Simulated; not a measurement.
1,2-elimination

Start structure (CH4BFO, singlet), relaxed at PBE0-D4/def2-TZVP:

```
8
angstrom
B -0.6979 -0.0215 -0.2668
C 0.5559 0.2746 0.6245
O -0.7063 -0.7380 -1.4156
H 0.1589 -1.0711 -1.6594
F -1.8830 0.4594 0.1066
H 1.4865 -0.1548 0.2491
H 0.6953 1.3552 0.7240
H 0.3905 -0.1037 1.6376
```

The step: CH₄BFO ([CH3][B]([OH])[F]) → BOF + CH₄; bonds formed: C2–H4; bonds broken: B1–C2, O3–H4. Program: an electronic-structure code. Basis: def2-TZVPP and def2-QZVPP. Cores are frozen in the correlated methods. Extrapolation: Hartree–Fock as exp(−7.88 √X), correlation as X^−2.97. Energies below are by CCSD(T) at an estimated basis limit (MP2 extrapolated from triple and quadruple zeta, plus CCSD(T) − MP2 in triple zeta).

Problem. What are the electronic barrier and the energy of the step, from the start structure to the end structure? (Judge from chemistry; the value comes from the calculation.)

Solution. Computed: Barrier 284.4 kJ/mol; step energy 111.3 kJ/mol (uphill); reverse barrier, their difference, 173.0 kJ/mol. Barrier and step energy count from the start structure, the reverse barrier from the end structure.

The saddle point: One imaginary mode of 1324i cm⁻¹.
| pair | start (Å) | saddle (Å) | end (Å) |
| --- | --- | --- | --- |
| C2–H4 | 2.68 | 1.31 | 1.09 |
| B1–C2 | 1.57 | 1.82 | 3.35 |
| O3–H4 | 0.96 | 1.42 | 2.93 |

Zero-point energy (harmonic, PBE0-D4): ZPE is 154.0 kJ/mol at the start and 139.0 kJ/mol at the saddle, so the barrier goes from 284.4 to 269.3 kJ/mol.

The T1 diagnostic stays at or below 0.016.

Labels in which every atom is bracketed show which atoms are joined, not bond orders.

For scale, one of the runs: CCSD(T)/def2-TZVPP, 180 basis functions, launched by `dft run in.yaml --threads 2 --pin off --events-out ev --progress --plain --max-ram 4352MiB`. Time: 53 s of wall clock on 2 CPU threads of an Arm Neoverse V2; the host was shared. Peak host memory: 1.9 GiB.
